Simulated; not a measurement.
Task: Coherent X-ray form factor from a spherical all-electron density. Method: Dirac Kohn-Sham, PBE, spin-unpolarised, spherical densities, point nucleus; computed with a radial shooting solver on a logarithmic mesh with Libxc functionals.

sin(theta)/lambda (1/angstrom)  f0 (electrons)
0.05                                   101.086
0.1                                     98.518
0.15                                    94.723
0.2                                     90.205
0.25                                    85.391
0.3                                     80.585
0.4                                     71.671
0.5                                     64.091
0.6                                     57.820
0.8                                     48.289
1                                       41.451
1.25                                    35.123
1.5                                     30.130
2                                       22.312

The species is in the configuration that NIST lists as its ground one. Which atom or ion scatters so?

Result: The dubnium ion Db3+, [Rn] 5f14 6d2. Extrapolating in s^2 from the first two rows gives f0(0) = 101.9, near the electron count 102; among species with that count, the fall with angle is slower the higher Z, and the table is that of Z = 105; from so few rows the species is fixed only to a neighbour or two.

Time and hardware: the run behind this took 0.22 s of wall time on one thread (processor not recorded).
